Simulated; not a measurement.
`O[Si@H]1[SbH][C@@H]1Cl` at its PBE0-D4/def2-TZVP geometry, where that method's forces vanish. Charge 0, multiplicity 1. Sb takes the def2 core potential.

```xyz
9

O     0.3244    0.8240    1.9917
Si    0.4957    0.0049    0.5800
Sb   -1.1249   -1.7988   -0.0445
C    -0.7132    0.3129   -0.7795
Cl   -0.2433    0.5897   -2.4464
H     0.7757    1.6664    2.0794
H     1.9010   -0.1088    0.1284
H     0.1797   -2.3879   -0.9830
H    -1.5952    0.8976   -0.5262
```

(1) What forces (eV/Å) does B3LYP-D4/def2-TZVPP give on these atoms? (Estimate.)

Results:

(1) The program gave:
```
O1   0.002  0.082  0.096
Si2  0.217  0.006 -0.100
Sb3 -0.209 -0.340  0.071
C4  -0.136  0.203  0.305
Cl5  0.096  0.080 -0.385
H6  -0.003  0.044  0.057
H7  -0.086  0.019  0.029
H8   0.039 -0.052 -0.046
H9   0.080 -0.043 -0.027
```

B3LYP here is the variant with VWN-RPA as its local correlation; programs differ in this.

Wall-clock times of runs on this molecule (9 atoms): PBE0-D4/def2-TZVPP single point, 3.6 s; B3LYP-D4/def2-TZVPP single point, 5.5 s; PBE0-D4/def2-TZVP relaxation, 45 s; PBE0-D4/def2-TZVP vibrational analysis, 2.5 min. They ran on 4 threads (processor not recorded). The program was a development build.
